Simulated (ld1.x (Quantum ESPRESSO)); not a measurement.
# francium (Fr), RRKJ: configuration errors across variants

```json
{
 "Element": "francium",
 "Generator": "ld1.x (Quantum ESPRESSO) 7.5",
 "Type": "norm-conserving RRKJ (Kleinman–Bylander form)",
 "Functional": "LDA (PZ)",
 "Relativity": "scalar-relativistic",
 "Frozen core": "[Xe] 4f14 5d10",
 "Valence charge": "9",
 "Reference configuration": "6s2 6p6 6d0 7s0.5 7p0.5",
 "Partial waves": "6s (bound): rc 2.05 bohr; 6p (bound): rc 3.50 bohr; 6d (bound, empty): rc 4.20 bohr",
 "Local potential": "the d channel",
 "Core correction": "none",
 "rho0": "0.02"
}
```

Occupied shells without a wave of their own: 7p, 7s. They enter only through the test configuration that unscreens the potential.

All-electron excitation energies from the reference (eV): (1) 6s2 6p6 6d0 7s1 7p0 -0.848; (2) 6s2 6p6 6d0 7s0 7p0 3.345; (3) 6s2 6p6 6d0 7s0.5 7p0 0.779; (4) 6s2 6p5 6d0 7s1 7p0 15.600; (5) 6s2 6p6 6d0 7s0 7p1 0.883; (6) 6s2 6p6 6d0.5 7s0.5 7p0 0.153; (7) 6s2 6p6 6d1 7s0 7p0 1.144; (8) 6s2 6p6 6d0 7s0.5 7p0.5 spin -0.080; (9) 6s2 6p6 6d0 7s1 7p0 spin -0.952.

Spin tests fill each open shell by Hund’s rule, majority spin first.

For the base: The 7p, 7s levels have no wave, so the channel is fitted at the deeper level alone: the likely source of the large errors.

On the changes marked as counting shells twice: ld1.x takes every shell without a wave as core, so the model core holds the marked electrons as well and exchange and correlation see them twice. This cancels in the reference configuration, but the file is broken for other ones, and its errors say nothing about a proper core correction.

4 further variants failed, have other tests or another functional or relativity, and are left out.

Errors AE − PS in meV (a dash: test not solved or not reliable):

```csv
change,(1),(2),(3),(4),(5),(6),(7),(8),(9),bound ghosts
base,+82,-158,-5.4,+243,-99,-4.7,-99,-1.0,+82,none
"core correction a·sin(br)/r model core inside 1.88 bohr (7p, 7s counted twice)",+62,-328,-60,+172,-111,-8.5,-102,-25,+36,none
wave 6d (bound): rc 4.20 bohr becomes 6d (bound): rc 4.28 bohr,+79,-153,-5.3,+234,-95,-4.6,-96,-0.9,+79,none
"all radii scaled by about 0.87 (s 1.78, p 3.06, d 3.66 bohr)",+74,-140,-2.5,+252,-91,-2.9,-87,-0.9,+75,none
```

**Question.** Give the same row for: wave 6p (bound): rc 3.50 bohr becomes 6p (bound): rc 5.04 bohr.

**Answer.** +101, -109, +29, +427, -128, +16, -78, -3.1, +100; bound ghosts: none.

Timing: 5 timed runs behind this needed 2.6 to 4.2 s of wall time each (median 2.7 s), on one thread (processor not recorded).
